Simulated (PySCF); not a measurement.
This PySCF input asks for the NMR shieldings of SMILES C[C@@H]([AsH2])CCC#N, C5H10AsN; the geometry comes from GFN2-xTB.

```python
import basis_set_exchange as bse
import numpy as np
from pyscf import gto, dft
from pyscf.prop import nmr

atoms = """
C    -1.545656    1.484840    0.241799
C    -0.520383    0.372094    0.453799
As   -1.504822   -1.262726    1.072236
C     0.311183    0.192984   -0.815223
C     1.480541   -0.784862   -0.655191
C     2.371706   -0.357908    0.391452
N     3.070021   -0.004630    1.225044
H    -2.237168    1.214821   -0.558497
H    -1.059913    2.422541   -0.028259
H    -2.125413    1.648943    1.151324
H     0.148168    0.667950    1.272133
H    -0.279429   -2.107228    1.285419
H    -1.649459   -1.845703   -0.312005
H    -0.333118   -0.162946   -1.625815
H     0.710335    1.168482   -1.113403
H     1.107780   -1.785327   -0.406825
H     2.048630   -0.849297   -1.587899
"""
names = dict.fromkeys(["C", "As", "N", "H"], "pcSseg-1")
basis = {el: gto.basis.parse(bse.get_basis(n, elements=[el], fmt="nwchem")) for el, n in names.items()}
mol = gto.M(atom=atoms, basis=basis, charge=0, verbose=0)
mf = dft.RKS(mol, xc="PBE0")
mf.grids.level = 2
mf.grids.alignment = dft.numint.BLKSIZE   # the property module wants whole blocks of grid points
mf.conv_tol = 1e-9
mf.kernel()

calc = nmr.RKS(mf)   # GIAO
C = mf.mo_coeff
Co = C[:, mf.mo_occ > 0]
resp = mf.gen_response(singlet=True, hermi=2)
def vind(x):   # induced exchange potential for any number of trial vectors
    d = np.einsum("pi,xij,qj->xpq", C, 2 * x.reshape(-1, C.shape[1], Co.shape[1]), Co, optimize=True)
    return np.einsum("xpq,pi,qj->xij", resp(d - d.transpose(0, 2, 1)), C, Co, optimize=True).ravel()
mo1, _ = nmr.rhf.solve_mo1(calc, with_cphf=vind)
sigma = calc.kernel(mo1)
for i, s in enumerate(sigma):   # ppm
    print("%2d %-2s %9.2f" % (i, mol.atom_pure_symbol(i), np.trace(s) / 3))
```

Problem. Give the expected output.

Solution. 
```
 0 C     161.60
 1 C     155.67
 2 As   1678.96
 3 C     143.86
 4 C     169.38
 5 C      63.33
 6 N     -33.29
 7 H      30.56
 8 H      30.30
 9 H      29.89
10 H      29.54
11 H      28.22
12 H      29.39
13 H      30.36
14 H      29.68
15 H      28.86
16 H      29.27
```

These numbers come from an equivalent density-fitted implementation of the same equations, which agrees with the script to about 0.01 ppm for H and up to a few tenths of a ppm for heavy atoms, so last digits may differ.

Relativistic effects, spin–orbit coupling among them, are left out; they matter for As and for the light atoms bonded to it.

Size and cost of the density-fitted run: 193 basis functions, 44 s wall time on 1 thread of an Arm Neoverse V1, shared host; peak memory 1 GiB.
